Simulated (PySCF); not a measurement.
CH₄N, charge -1, singlet, geometry from GFN2-xTB (a state made from the parent by changing its charge); PySCF with PBE/6-31G.

PySCF was given this input:
```python
from pyscf import gto, scf, dft

mol = gto.Mole()
mol.atom = '''
    C    -0.55009148    0.13763145    0.11693591
    N     0.70591414   -0.29093378   -0.23103345
    H    -0.83922377    0.17135556    1.26181893
    H    -1.30757821   -0.53288115   -0.33122954
    H    -0.89147856    1.21833411   -0.21627359
    H     1.39743039    0.35393926    0.20130295
'''
mol.basis = '6-31g'
mol.charge = -1
mol.verbose = 4
mol.symmetry = True
mol.build()

mf = dft.RKS(mol)
mf.xc = 'pbe'
mf.irrep_nelec = {"A'": 16, 'A"': 2}
mf.kernel()
mf.analyze()
```

Problem. Predict the main parts of the log of this PySCF run.

Solution. 
```
PySCF version 2.14.0

[INPUT] verbose = 4
[INPUT] num. atoms = 6
[INPUT] num. electrons = 18
[INPUT] charge = -1
[INPUT] spin (= nelec alpha-beta = 2S) = 0
[INPUT] symmetry True subgroup None
[INPUT] Mole.unit = angstrom
[INPUT] Symbol           X                Y                Z      unit          X                Y                Z       unit  Magmom
[INPUT]  1 C     -0.550091480000   0.137631450000   0.116935910000 AA   -1.039522240657   0.260085746627   0.220976844027 Bohr   0.0
[INPUT]  2 N      0.705914140000  -0.290933780000  -0.231033450000 AA    1.333984392058  -0.549785164584  -0.436589946113 Bohr   0.0
[INPUT]  3 H     -0.839223770000   0.171355560000   1.261818930000 AA   -1.585903082525   0.323815078321   2.384492196492 Bohr   0.0
[INPUT]  4 H     -1.307578210000  -0.532881150000  -0.331229540000 AA   -2.470964703349  -1.006999430443  -0.625933114966 Bohr   0.0
[INPUT]  5 H     -0.891478560000   1.218334110000  -0.216273590000 AA   -1.684650324322   2.302317796116  -0.408697853076 Bohr   0.0
[INPUT]  6 H      1.397430390000   0.353939260000   0.201302950000 AA    2.640760715244   0.668848266131   0.380407443567 Bohr   0.0

nuclear repulsion = 36.3097514018078
point group symmetry = Cs
symmetry origin: [-5.55801802e-09  2.22320722e-09  6.66962164e-09]
symmetry axis x: [-0.30141428 -0.78306853 -0.54401573]
symmetry axis y: [ 0.95305712 -0.23017174 -0.19673103]
symmetry axis z: [ 0.02883683 -0.57777561  0.81568608]
num. orbitals of irrep A' = 20
num. orbitals of irrep A" = 6
number of shells = 18
number of NR pGTOs = 60
number of NR cGTOs = 26
basis = 6-31g
ecp = {}

******** <class 'pyscf.dft.rks_symm.SymAdaptedRKS'> ********
method = SymAdaptedRKS
initial guess = minao
damping factor = 0
level_shift factor = 0
DIIS = <class 'pyscf.scf.diis.CDIIS'>
diis_start_cycle = 1
diis_space = 8
diis_damp = 0
SCF conv_tol = 1e-09
SCF conv_tol_grad = None
SCF max_cycles = 50
direct_scf = True
direct_scf_tol = 1e-13
XC library pyscf.dft.libxc version 7.1.2
    S. Lehtola, C. Steigemann, M. J. T. Oliveira, and M. A. L. Marques,  SoftwareX 7, 1–5 (2018)
XC functionals = pbe
    J. P. Perdew, K. Burke, and M. Ernzerhof,  Phys. Rev. Lett. 77, 3865 (1996)
    J. P. Perdew, K. Burke, and M. Ernzerhof,  Phys. Rev. Lett. 78, 1396 (1997)
    J. P. Perdew, K. Burke, and M. Ernzerhof,  Phys. Rev. Lett. 77, 3865 (1996)
    J. P. Perdew, K. Burke, and M. Ernzerhof,  Phys. Rev. Lett. 78, 1396 (1997)
radial grids:
    Treutler-Ahlrichs [JCP 102, 346 (1995); DOI:10.1063/1.469408] (M4) radial grids

becke partition: Becke, JCP 88, 2547 (1988); DOI:10.1063/1.454033
pruning grids: <function nwchem_prune>
grids dens level: 3
symmetrized grids: True
atomic radii adjust function: <function treutler_atomic_radii_adjust>
small_rho_cutoff = 0
Freeze 18 electrons in irreps ["A'", 'A"']
    0 free electrons in irreps
Set gradient conv threshold to 3.16228e-05
Initial guess from minao.
tot grids = 67256
init E= -94.9921784491302
HOMO (A') = 0.0405875978812948  LUMO (A") = -0.226934081025648  gap/eV = -7.27964

WARN: A' HOMO 0.0405875978812948 > system LUMO -0.226934081025648

WARN: A" LUMO -0.226934081025648 < system HOMO 0.0405875978812948

cycle= 1 E= -94.5311309733709  delta_E= 0.461  |g|= 0.441  |ddm|= 11.4
HOMO (A') = 0.256744307771506  LUMO (A") = 0.0149286228437153  gap/eV = -6.58014

WARN: A' HOMO 0.256744307771506 > system LUMO 0.0149286228437153

WARN: A" LUMO 0.0149286228437153 < system HOMO 0.256744307771506

cycle= 2 E= -93.4359128516916  delta_E=  1.1  |g|= 1.81  |ddm|= 11.6
HOMO (A') = 0.278046526329275  LUMO (A") = 0.0281467889135134  gap/eV = -6.80012

WARN: A' HOMO 0.278046526329275 > system LUMO 0.0281467889135134

WARN: A" LUMO 0.0281467889135134 < system HOMO 0.278046526329275

cycle= 3 E= -94.4943238921881  delta_E= -1.06  |g|= 0.417  |ddm|= 18.1
HOMO (A') = 0.261391906215953  LUMO (A") = -0.0112169923517076  gap/eV = -7.41807

WARN: A' HOMO 0.261391906215953 > system LUMO -0.0112169923517076

WARN: A" LUMO -0.0112169923517076 < system HOMO 0.261391906215953

cycle= 4 E= -94.529096351839  delta_E= -0.0348  |g|= 0.351  |ddm|= 12.8
HOMO (A') = 0.264006778857298  LUMO (A") = -0.0147414578854239  gap/eV = -7.58513

WARN: A' HOMO 0.264006778857298 > system LUMO -0.0147414578854239

WARN: A" LUMO -0.0147414578854239 < system HOMO 0.264006778857298

cycle= 5 E= -94.5815318046603  delta_E= -0.0524  |g|= 0.0905  |ddm|= 7.71
HOMO (A') = 0.261924897820663  LUMO (A") = -0.00913899277012553  gap/eV = -7.37602

WARN: A' HOMO 0.261924897820663 > system LUMO -0.00913899277012553

WARN: A" LUMO -0.00913899277012553 < system HOMO 0.261924897820663

cycle= 6 E= -94.5762713972033  delta_E= 0.00526  |g|= 0.158  |ddm|= 4.88
HOMO (A') = 0.261373207652565  LUMO (A") = -0.00930397063525912  gap/eV = -7.36550

WARN: A' HOMO 0.261373207652565 > system LUMO -0.00930397063525912

WARN: A" LUMO -0.00930397063525912 < system HOMO 0.261373207652565

cycle= 7 E= -94.5854995349071  delta_E= -0.00923  |g|= 0.0695  |ddm|=  1.3
HOMO (A') = 0.261019403481338  LUMO (A") = -0.00949836973720397  gap/eV = -7.36116

WARN: A' HOMO 0.261019403481338 > system LUMO -0.00949836973720397

WARN: A" LUMO -0.00949836973720397 < system HOMO 0.261019403481338

cycle= 8 E= -94.587902973784  delta_E= -0.0024  |g|= 0.004  |ddm|= 1.08
HOMO (A') = 0.261146398930103  LUMO (A") = -0.00948729156736872  gap/eV = -7.36432

WARN: A' HOMO 0.261146398930103 > system LUMO -0.00948729156736872

WARN: A" LUMO -0.00948729156736872 < system HOMO 0.261146398930103

cycle= 9 E= -94.5879112144499  delta_E= -8.24e-06  |g|= 0.00179  |ddm|= 0.0635
HOMO (A') = 0.261125887326872  LUMO (A") = -0.00950183448150566  gap/eV = -7.36416

WARN: A' HOMO 0.261125887326872 > system LUMO -0.00950183448150566

WARN: A" LUMO -0.00950183448150566 < system HOMO 0.261125887326872

cycle= 10 E= -94.5879126915106  delta_E= -1.48e-06  |g|= 0.000369  |ddm|= 0.0209
HOMO (A') = 0.261125827724285  LUMO (A") = -0.00950086231125558  gap/eV = -7.36413

WARN: A' HOMO 0.261125827724285 > system LUMO -0.00950086231125558

WARN: A" LUMO -0.00950086231125558 < system HOMO 0.261125827724285

cycle= 11 E= -94.5879127605368  delta_E= -6.9e-08  |g|= 3.59e-05  |ddm|= 0.00587
HOMO (A') = 0.261125208166616  LUMO (A") = -0.00950147408438351  gap/eV = -7.36413

WARN: A' HOMO 0.261125208166616 > system LUMO -0.00950147408438351

WARN: A" LUMO -0.00950147408438351 < system HOMO 0.261125208166616

cycle= 12 E= -94.5879127610965  delta_E= -5.6e-10  |g|= 7.67e-06  |ddm|= 0.000666
HOMO (A') = 0.261125099862189  LUMO (A") = -0.00950249010440518  gap/eV = -7.36415

WARN: A' HOMO 0.261125099862189 > system LUMO -0.00950249010440518

WARN: A" LUMO -0.00950249010440518 < system HOMO 0.261125099862189

Extra cycle  E= -94.5879127586968  delta_E= 2.4e-09  |g|= 7.33e-05  |ddm|= 0.00123
converged SCF energy = -94.5879127586968
**** SCF Summaries ****
Total Energy =                         -94.587912758696788
Nuclear Repulsion Energy =              36.309751401807816
One-electron Energy =                 -202.267984917839669
Two-electron Energy =                   71.370320757335065
Two-electron Coulomb Energy =           85.110690311459265
DFT Exchange-Correlation Energy =      -13.740369554124198
HOMO-LUMO gap [eV] =                    -7.364151818243285
Wave-function symmetry = A'
occupancy for each irrep:     A'   A"
                               8    1
**** MO energy ****
MO #1 (A' #1), energy= -13.8607438877159 occ= 2
MO #2 (A' #2), energy= -9.67480434978424 occ= 2
MO #3 (A' #3), energy= -0.631194363318896 occ= 2
MO #4 (A' #4), energy= -0.362348895575526 occ= 2
MO #5 (A' #5), energy= -0.224017812216201 occ= 2
MO #6 (A" #1), energy= -0.174139094557071 occ= 2
MO #7 (A' #6), energy= -0.14791904012008 occ= 2
MO #8 (A' #7), energy= -0.0378479600922235 occ= 2
MO #9 (A' #8), energy= 0.261125099862189 occ= 2
MO #10 (A" #2), energy= -0.00950249010440518 occ= 0
MO #11 (A' #9), energy= 0.292641348534071 occ= 0
MO #12 (A" #3), energy= 0.313750447077313 occ= 0
MO #13 (A' #10), energy= 0.326002654277303 occ= 0
MO #14 (A' #11), energy= 0.416645378977605 occ= 0
MO #15 (A' #12), energy= 0.737696264813227 occ= 0
MO #16 (A" #4), energy= 0.74905126759674 occ= 0
MO #17 (A' #13), energy= 0.768667095495047 occ= 0
 ** Mulliken pop on meta-lowdin orthogonal AOs  **
 ** Mulliken pop  **
pop of  0 C 1s            1.99984
pop of  0 C 2s            1.22310
pop of  0 C 3s            0.01506
pop of  0 C 2px           1.02607
pop of  0 C 2py           1.08499
pop of  0 C 2pz           1.02707
pop of  0 C 3px           0.04091
pop of  0 C 3py           0.00776
pop of  0 C 3pz           0.00496
pop of  1 N 1s            1.99990
pop of  1 N 2s            1.63851
pop of  1 N 3s            0.01470
pop of  1 N 2px           1.27866
pop of  1 N 2py           1.26637
pop of  1 N 2pz           0.89234
pop of  1 N 3px           0.01229
pop of  1 N 3py           0.00804
pop of  1 N 3pz           0.00378
pop of  2 H 1s            0.95169
pop of  2 H 2s            0.14459
pop of  3 H 1s            0.95478
pop of  3 H 2s            0.05611
pop of  4 H 1s            0.95169
pop of  4 H 2s            0.14459
pop of  5 H 1s            1.08312
pop of  5 H 2s            0.16910
 ** Mulliken atomic charges  **
charge of    0C =     -0.42976
charge of    1N =     -0.11459
charge of    2H =     -0.09628
charge of    3H =     -0.01088
charge of    4H =     -0.09628
charge of    5H =     -0.25221

WARN: System has nonzero charge -1; the dipole moment is origin-dependent.
Location of origin: [0. 0. 0.]

Dipole moment(X, Y, Z, Debye): -0.45483, -2.07761, -1.45556
```
